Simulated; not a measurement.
All-electron atom: Es17+ in [Hg] 5f2 (the NIST ground configuration).

Method: scalar-relativistic Kohn-Sham, SCAN, spin-polarised, spherical densities, finite nucleus; open shells are filled with parallel spins first (spin-orbit coupling, left out, can overturn this in heavy ions); meta-GGA in the generalised Kohn-Sham scheme; Fermi nuclear charge, rms radius 5.85 fm (estimated from 0.836 A^(1/3) + 0.57 fm); computed with a radial shooting solver on a logarithmic mesh with Libxc functionals.

Energy parts (eV):
| part | energy |
|---|---|
| total | -917377.40 |
| kinetic | 1115469.39 |
| electron-nucleus | -2326791.78 |
| Hartree | 308298.60 |
| exchange-correlation | -14353.61 |

Orbitals (lengths in bohr, moments of r in powers of bohr; <r^-3> diverges for s and p1/2):
orbital	occ.	eigenvalue (eV)	<r^4>	<r^-3>	<1/r>
1s up	1	-139482.8	1.313e-07	-	140.8
1s down	1	-139482.8	1.313e-07	-	140.8
2s up	1	-27167.30	0.00001727	-	33.28
2s down	1	-27167.26	0.00001727	-	33.28
2p up	3	-22002.49	0.00001708	65370	26.56
2p down	3	-22002.46	0.00001708	65370	26.56
3s up	1	-7297.462	0.0006062	-	12.18
3s down	1	-7297.049	0.0006062	-	12.18
3p up	3	-5883.070	0.0007697	16340	10.32
3p down	3	-5882.590	0.0007696	16350	10.32
3d up	5	-4788.232	0.0006027	1684	9.470
3d down	5	-4787.797	0.0006026	1684	9.471
4s up	1	-2200.529	0.01174	-	5.337
4s down	1	-2200.216	0.01174	-	5.336
4p up	3	-1737.821	0.01691	4485	4.607
4p down	3	-1737.533	0.01690	4484	4.607
4d up	5	-1318.430	0.02078	428.8	4.156
4d down	5	-1318.056	0.02076	428.8	4.157
4f up	7	-894.0147	0.02110	98.80	3.819
4f down	7	-893.4109	0.02106	98.80	3.819
5s up	1	-763.6529	0.1843	-	2.482
5s down	1	-762.0534	0.1837	-	2.485
5p up	3	-612.6892	0.2918	1194	2.144
5p down	3	-610.6919	0.2910	1198	2.147
5d up	5	-463.2583	0.4760	103.1	1.860
5d down	5	-460.8333	0.4755	103.5	1.863
5f up	2	-317.0738	0.9463	18.58	1.534
6s up	1	-347.8784	2.182	-	1.273
6s down	1	-345.7248	2.204	-	1.268

The highest occupied level is 5f up at -317.07 eV. The spin density at the nucleus is -10.30 e/bohr^3 (1s 0.17, 2s -3.82, 3s -17.83, 4s 15.34, 5s -43.85, 6s 39.68). Spin moment in Bohr magnetons: 2. Summed over all electrons, <r^2> = 17.33 bohr^2, which gives a Langevin (diamagnetic) susceptibility term of -13.7 x 10^-6 cm^3/mol. For comparison, the ionisation energy in NIST's Atomic Spectra Database is 342 eV (theoretical). In exact Kohn-Sham theory the highest level is minus the ionisation energy, but local and semilocal functionals leave it too shallow, through self-interaction and a potential that decays too fast; potentials with the right tail come closer.

Empty levels of this run are not shown, since the potential may be unsettled where no density lies.

Run time: the calculation behind this took 0.37 s (wall time) on one thread (processor not recorded).
